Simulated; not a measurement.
A run on `C[O][In]([CH3])[CH](C)C` with other settings.

```yaml
crystal:
  periodic: [false, false, false]
  atoms:
    - {symbol: C, position_ang: [1.117729, -2.588894, -0.820998]}
    - {symbol: O, position_ang: [0.428347, -1.603632, -0.119360]}
    - {symbol: In, position_ang: [0.347394, 0.339558, -0.634987]}
    - {symbol: C, position_ang: [1.466723, 0.716342, -2.425696]}
    - {symbol: C, position_ang: [-0.880331, 1.235885, 0.903984]}
    - {symbol: C, position_ang: [-0.204471, 1.056474, 2.257399]}
    - {symbol: C, position_ang: [-2.261050, 0.592630, 0.887703]}
    - {symbol: H, position_ang: [1.879020, -3.062628, -0.184660]}
    - {symbol: H, position_ang: [0.434327, -3.383588, -1.153143]}
    - {symbol: H, position_ang: [1.637385, -2.217031, -1.719256]}
    - {symbol: H, position_ang: [1.413518, 1.764102, -2.719398]}
    - {symbol: H, position_ang: [2.510551, 0.442710, -2.261834]}
    - {symbol: H, position_ang: [1.073133, 0.096697, -3.233364]}
    - {symbol: H, position_ang: [-0.974403, 2.303135, 0.684077]}
    - {symbol: H, position_ang: [-0.838934, 1.457280, 3.058658]}
    - {symbol: H, position_ang: [-0.030044, 0.000042, 2.478647]}
    - {symbol: H, position_ang: [0.757885, 1.572526, 2.318584]}
    - {symbol: H, position_ang: [-2.198288, -0.489165, 1.033165]}
    - {symbol: H, position_ang: [-2.797337, 0.771769, -0.048486]}
    - {symbol: H, position_ang: [-2.881165, 0.995779, 1.698976]}
basis:
  gaussian: {orbitals: ANO-RCC-VTZP}
total_charge: 1
magnetization: {spin_polarized: true, initial_magnetization: 1}
hamiltonian: {xc: {name: HF}}
correlation: {active_space: {window: {electrons: 2, orbitals: 1}}}
accuracy: high
```

```sh
$ dft run in.yaml --threads 2 --pin off --events-out ev --progress --plain --max-ram 32768MiB --backend cuda --devices 0, --max-vram 18GiB
```

Output, abridged:

```
Error: invalid value for `correlation.active_space`: it starts from restricted Hartree–Fock orbitals; set hamiltonian.xc: hf without magnetization.spin_polarized
```
